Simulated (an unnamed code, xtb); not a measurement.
**Two structures of C4H8B2**

Structure I is a singlet given by its coordinates and structure II is `B/C=C/C=C/B`, a singlet. Both are isolated molecules in the gas phase, relaxed with B3LYP/def2-SVP; the shapes shown needn't be the lowest conformers.

I (Å):

```xyz
14

C     0.4035    0.9534   -1.4500
C     0.5297    0.6905   -0.1251
C    -0.5825    1.1612    0.7099
C    -0.6437    0.9975    2.0489
B    -0.9243    1.7139   -1.7991
B    -1.6780    1.8768   -0.1778
H    -1.9882    1.0970   -1.2131
H    -1.3100    2.0792   -2.8774
H     1.1671    0.6523   -2.1723
H     1.3852    0.1679    0.3206
H    -2.7058    2.3695    0.2018
H    -1.0907    2.7779   -0.9649
H     0.1525    0.4908    2.6077
H    -1.4932    1.3655    2.6320
```

Close contacts (Å): C1–C2 1.36, C1–B5 1.57, C2–C3 1.47, C3–C4 1.35, C3–B6 1.58, B5–B6 1.80, C1–H9 1.09, C2–H10 1.10, C4–H13 1.10, C4–H14 1.09, B5–H7 1.36, B5–H8 1.20, B5–H12 1.36, B6–H7 1.33, B6–H11 1.20, B6–H12 1.33.

II (Å):

```xyz
14

C    -0.1900   -0.2015    1.4028
C    -0.7917    0.7597    0.6474
C    -1.0114    0.6679   -0.7841
C    -1.6180    1.6271   -1.5385
B     0.0102   -0.0447    2.9237
B    -1.8256    1.4671   -3.0580
H    -0.3713    0.9644    3.4684
H     0.5385   -0.9078    3.5809
H     0.1480   -1.1041    0.8757
H    -1.1440    1.6763    1.1377
H    -0.6575   -0.2478   -1.2748
H    -1.9585    2.5283   -1.0106
H    -1.4344    0.4628   -3.6048
H    -2.3704    2.3225   -3.7118
```

**Question.** Estimate which is lower in electronic energy at CCSD(T)/def2-SVP + ΔMP2/def2-TZVPP, and by roughly how much.

**Answer.** The CCSD(T)/def2-SVP + ΔMP2/def2-TZVPP calculation puts structure I lower, by 1.004 eV.

Level by level:

```tsv
level	geometry	E(II) − E(I) (eV)	departure from the last row (eV)	job, with rough time for the two
B3LYP/def2-SVP	B3LYP/def2-SVP	+0.747	−0.257	optimisation, 60 s
HF/def2-SVP	B3LYP/def2-SVP	+0.126	−0.878	part of the CCSD(T) run
MP2/def2-SVP	B3LYP/def2-SVP	+1.038	+0.035	part of the CCSD(T) run
CCSD(T)/def2-SVP	B3LYP/def2-SVP	+0.958	−0.045	single point
CCSD(T)/def2-SVP + ΔMP2/def2-TZVPP	B3LYP/def2-SVP	+1.004		single point, 38 s
```

None of the levels shown reverses the order. The largest departure from CCSD(T)/def2-SVP + ΔMP2/def2-TZVPP is that of HF/def2-SVP, 0.878 eV. Levels run at GFN2-xTB geometries aren't shown. The last row adds to CCSD(T) the change of the MP2 difference between the two basis sets, here +0.045 eV.

With thermal terms from frequencies at re-optimised GFN2-xTB minima (ideal gas, soft modes damped towards free rotors, one conformer each, 298.15 K, 1 atm): the zero-point term adds −0.031 eV; ΔH is +1.037 and ΔG +0.905 eV.

The correlated steps freeze 6 core orbitals. Codes used: unnamed code, xtb 6.7.1; the last row on 2 threads of Intel(R) Xeon(R) 6975P-C (Granite Rapids) on a shared host.

Wall times with 14 atoms in the input: unnamed code (10 runs), 0.16 to 47 s each. They ran on 2 threads of Intel Xeon 6975P-C (Granite Rapids). The times give a sense of scale. The machines were shared, so the times are rough. The unnamed code was a development build.
